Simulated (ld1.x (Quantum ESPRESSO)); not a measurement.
francium TM: all-electron and pseudo phase curves

ld1.x (Quantum ESPRESSO) 7.5 input, shortened:

```
&input
   title='Fr', zed=87., rel=1, dft='PBE', iswitch=3,
   config='[Rn] 6d-2 7s1 7p0'
 /
 &inputp
   pseudotype=2, tm=.true., lloc=-2, rcloc=1.55,
   nlcc=.false.
 /
3
7S  1  0   1.00   0.00  3.10  3.10  0.0
6P  2  1   6.00   0.00  2.00  2.00  0.0
6D  3  2  -2.00  -0.05  2.45  2.45  0.0
 &test
   configts(1)='6p6 7s1 7p0'
 /
```

The phase is arctan(r·u′/u) with u = r·R(r), unwrapped; energies in Ry, scanned from -3 to 5 Ry. A pole is an energy at which the radial function vanishes at the test radius. The pseudo phase is shifted by a multiple of π to meet the all-electron one at the reference energy, and phase errors are pseudo minus all-electron; the curves can meet again beyond the range given. Levels narrower than the energy grid can be missing from the lists of poles.

| channel | radius (bohr) | reference energy (Ry) | poles, all-electron | poles, pseudo | unbroken range about the reference energy with phases within 0.05 rad | phase error 1 Ry above the reference energy (rad) |
| --- | --- | --- | --- | --- | --- | --- |
| s | 3.33 | -0.16 | -1.99, 2.71 | 3.16 | -1.3 to 0.0 | +0.405 |
| p | 3.33 | -0.90 | -0.56, 4.19 | -0.56, 2.56 | below 0.8 | -0.007 |
| d | 3.33 | -0.05 | 1.31 | 1.18, 3.30 | below 1.5 | -0.021 |

Note: ghost state, extra bound levels that the all-electron valence spectrum of the same l lacks: s at -49.7 eV. A true bound ghost makes a file unfit for plane-wave use.

Phases in the p channel:

```json
{"E (Ry)": "-3.00", "all-electron": "1.371", "pseudo": "1.371"}
{"E (Ry)": "-2.52", "all-electron": "1.342", "pseudo": "1.342"}
{"E (Ry)": "-2.04", "all-electron": "1.291", "pseudo": "1.291"}
{"E (Ry)": "-1.56", "all-electron": "1.164", "pseudo": "1.163"}
{"E (Ry)": "-1.08", "all-electron": "-0.091", "pseudo": "-0.094"}
{"E (Ry)": "-0.60", "all-electron": "-1.548", "pseudo": "-1.549"}
{"E (Ry)": "-0.12", "all-electron": "-1.710", "pseudo": "-1.714"}
{"E (Ry)": "0.36", "all-electron": "-1.819", "pseudo": "-1.832"}
{"E (Ry)": "0.84", "all-electron": "-1.984", "pseudo": "-2.044"}
{"E (Ry)": "1.32", "all-electron": "-2.458", "pseudo": "-2.977"}
{"E (Ry)": "1.80", "all-electron": "-3.815", "pseudo": "-4.322"}
{"E (Ry)": "2.28", "all-electron": "-4.374", "pseudo": "-4.616"}
{"E (Ry)": "2.76", "all-electron": "-4.543", "pseudo": "-4.784"}
{"E (Ry)": "3.24", "all-electron": "-4.624", "pseudo": "-5.269"}
{"E (Ry)": "3.72", "all-electron": "-4.675", "pseudo": "-7.495"}
{"E (Ry)": "4.20", "all-electron": "-4.713", "pseudo": "-7.720"}
{"E (Ry)": "4.68", "all-electron": "-4.746", "pseudo": "-7.793"}
```

Time and hardware: the calculation behind this needed 2.5 s (wall time) on one thread (processor not recorded).
